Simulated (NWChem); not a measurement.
# InPH$_{6}$; SMILES of its parts P.[InH3]

```xyz
8

In     0.0013    -0.7907    -0.0268
H      1.5496    -0.9044     0.7585
H     -1.4476    -0.8936     0.9309
H     -0.0988    -1.0238    -1.7483
P      0.0023     2.0320    -0.1630
H      1.0346     2.7034    -0.8690
H      0.0685     2.7937     1.0328
H     -1.0974     2.7076    -0.7537
```
Atoms are numbered in this order, from 1.

Results from NWChem. STO-3G and 3-21G are far too small for this property and stand as cheap habits. Structure relaxed at the PBE0/def2-SVP level. def2 effective core potentials on In; no spin-orbit coupling. Field at 589 nm.

**Question.** Order these by “isotropic polarisability (bohr³)”, lowest first: B3LYP/def2-SVP (core potentials); B3LYP/STO-3G (all-electron, non-relativistic); B3LYP/def2-SVPD (core potentials).

**Answer.** B3LYP/STO-3G (all-electron, non-relativistic) (29.7), B3LYP/def2-SVP (core potentials) (64.3), B3LYP/def2-SVPD (core potentials) (80.6)
